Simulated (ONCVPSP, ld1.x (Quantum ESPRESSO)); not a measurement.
## Pseudopotentials across the periodic table

Generated with ld1.x 7.5 (TM, RRKJ, ultrasoft, PAW), atompaw 4.2 or ONCVPSP 4.0.1. The cutoff is in Ry: for ld1.x and atompaw files where the sum of valence levels is converged to 10 mRy in a Bessel basis, for ONCV files where the hardest occupied wave has 1 mHa per electron of residual kinetic energy. The error is the largest all-electron minus pseudo excitation energy over each file’s own test configurations (ionisations up to +4, promotions, holes and added fractions of an electron), all of which were solved. The labels leave out finer settings (local radius, basis sizes, second energies), which also bear on the numbers. Spin-polarised tests are not counted. The rows are a selection from randomly drawn settings: files with unsolved tests, undetermined cutoffs or missed reference levels are left out.

A true bound ghost makes a file unfit for plane-wave use even where its test errors are small: the radial tests pick states by their node count and pass the ghost by.

| element | potential | cutoff (Ry) | largest error (meV) | bound ghosts |
| --- | --- | --- | --- | --- |
| P | PAW, PBEsol, non-relativistic, rc 1.75/1.40 (sp), local smoothed, core correction yes, reference 3s2 3p2.5 | 10 | -32 | none |
| Cd | ONCV, PBE, scalar-relativistic, rc 1.70/1.00/1.85 (spd), local smoothed, core correction yes, reference 4s2 4p6 4d10 5s2, qcut 7.7/7.4/8.2, projectors 2/2/2 | 287 | +14 | s |
| Ta | ONCV, PBE, scalar-relativistic, rc 1.65/1.45/2.45 (spd), local smoothed, core correction yes, reference 5s2 5p6 5d3, qcut 7.1/6.2/7, projectors 2/2/3 | 48 | -133 | none |
| Os | ONCV, LDA (Perdew-Wang 92), fully relativistic, rc 1.60/1.20/2.10/1.00 (spdf), local smoothed, core correction yes, reference 4f14 5s2 5p6 5d6 6s0.5, qcut 9.5/8.2/7.6/14.5, projectors 2/1/2/1 | 426 | -39 | s |
| U | ONCV, PW91, scalar-relativistic, rc 2.80/2.65/2.70/2.00 (spdf), local f, core correction yes, reference 5f3 6s2 6p6 6d1.5 7s1.5, qcut 4/6/3.7/9.6, projectors 2/2/2/0 | 64 | -11 | s |

Problem. Fill in the row for Ni: ONCV, Wu-Cohen, scalar-relativistic, rc 1.40/0.90/1.40 (spd), local smoothed, core correction yes, reference 3s2 3p6 3d8 4s2, qcut 8/15/11.6, projectors 2/2/3.

Solution. cutoff 122 Ry, largest error +8.0 meV, bound ghosts: none.

Problem. Fill in the row for Pm: ONCV, PBE, scalar-relativistic, rc 2.62/2.98/2.62 (spd), local d, core correction yes, reference 5s2 5p6 5d1.5 6s1.5, qcut 7.1/4.8/4.4, projectors 2/2/0.

Solution. cutoff 23 Ry, largest error -263 meV, bound ghosts: none.

Problem. Fill in the row for Pb: ONCV, PBEsol, fully relativistic, rc 1.15/1.30/2.05 (spd), local smoothed, core correction no, reference 5s2 5p6 5d10 6s2 6p2, qcut 8.6/10.3/7.8, projectors 2/2/2.

Solution. cutoff 92 Ry, largest error +1.9 meV, bound ghosts: none.

Timing: 8 timed runs behind this took 2.6 to 7.1 s of wall time each (median 4.9 s), on one thread (processor not recorded).
